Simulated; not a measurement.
Te V, configuration [Kr] 4d9 5s2 5p1 (not the ground configuration). Method: scalar-relativistic Kohn-Sham, PBEsol, spin-polarised, spherical densities, finite nucleus; open shells are filled with parallel spins first (spin-orbit coupling, left out, can overturn this in heavy ions); Fermi nuclear charge, rms radius 4.7423 fm; computed with a radial shooting solver on a logarithmic mesh with Libxc functionals.

Normalised radial functions P(r) = r R(r), r in bohr:

r         4d down
0.002582   0.0000
0.003417   0.0001
0.004521   0.0002
0.005981   0.0004
0.007914   0.0009
0.01047    0.0020
0.01385    0.0042
0.01833    0.0089
0.02426    0.0184
0.03209    0.0369
0.04246    0.0713
0.05618    0.1311
0.07434    0.2260
0.09836    0.3575
0.1301     0.5045
0.1722     0.6074
0.2278     0.5707
0.3015     0.3067
0.3989    -0.1791
0.5278    -0.7282
0.6983    -1.0868
0.9239    -1.0883
1.222     -0.7982
1.617     -0.4316
2.14      -0.1647
2.832     -0.0404
3.747     -0.0056
4.957     -0.0004
6.559     0.0000

4d down: eigenvalue -91.178 eV, 1 radial node at r = 0.363 bohr, <r> = 0.941 bohr, 90 % of the charge inside 1.43 bohr.

Time and hardware: the run behind this took 0.29 s of wall time on one thread (processor not recorded).
